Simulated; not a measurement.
Total energies of CH₅GeNSi, SMILES `[GeH3][C]1=N[SiH2]1`.

| atom | x (Å) | y (Å) | z (Å) |
| --- | --- | --- | --- |
| Ge1 | 0.577 | 0.180 | 1.633 |
| C2 | -0.279 | -0.070 | -0.107 |
| N3 | -1.476 | -0.365 | -0.430 |
| Si4 | -0.455 | -0.157 | -1.894 |
| H5 | 1.147 | 1.604 | 1.668 |
| H6 | 1.724 | -0.835 | 1.734 |
| H7 | -0.449 | -0.032 | 2.754 |
| H8 | -0.103 | -1.376 | -2.648 |
| H9 | -0.686 | 1.050 | -2.710 |

Total charge 0; spin multiplicity 1. Correlated methods include outer-core shells of Ge, which these sets cover unevenly. Scalar relativity is left out up to krypton. All single points use the PBE0-D4/def2-TZVP geometry. Basis def2-TZVPP, the Gaussian-basis code of the program.

RPA on PBE orbitals: Hartree–Fock energy of these orbitals -2459.43671 Eh, correlation -1.20712 Eh (frozen core).

```csv
functional,energy without D4 (Eh),D4 term (kJ/mol)
LDA (SPW92),-2457.18723,–
PBE,-2461.75241,-19.2
revPBE,-2462.09231,-54.4
BLYP,-2462.35678,-41.9
PBE0,-2461.83757,-16.3
B3LYP,-2462.40774,-31.3
r2SCANh,-2462.23116,-4.9
r2SCAN0,-2462.20822,-5.5
HSE06 (plane-wave form),-2461.82639,-15.3
BHLYP,-2462.25485,-25.5
CAM-B3LYP,-2462.41317,-16.7
LC-ωPBE,-2461.90248,–
ωB97X-V,-2462.07061,–
B2PLYP,-2461.76931,–
```

(1) Give the same for r2SCAN, B97M-V, ωB97M-V, PBE-QIDH. (An estimate is asked.)

B3LYP takes the VWN-RPA correlation (the form of Gaussian; ORCA's B3LYP/G). HSE06 is the plane-wave form, built on full-range PBE exchange. The double hybrids freeze the cores in their second-order part.

## Answers

(1) The calculation gave: 
```tsv
functional	energy without D4 (Eh)	D4 term (kJ/mol)
r2SCAN	-2462.24746	-4.6
B97M-V	-2461.87187	–
ωB97M-V	-2462.15777	–
PBE-QIDH	-2461.40848	–
```

LC-ωPBE has ω = 0.4 bohr⁻¹.

Wall-clock times of runs on this molecule (9 atoms): PBE0-D4/def2-TZVPP single point, 4 s; LC-wPBE/def2-TZVPP single point, 4 s; B97M-V/def2-TZVPP single point, 8 s; wB97M-V/def2-TZVPP single point, 12 s; PBE0-D4/def2-TZVP relaxation, 44 s; PBE0-D4/def2-TZVP vibrational analysis, 2.6 min. They ran on 4 threads (processor not recorded). The program was a development build.
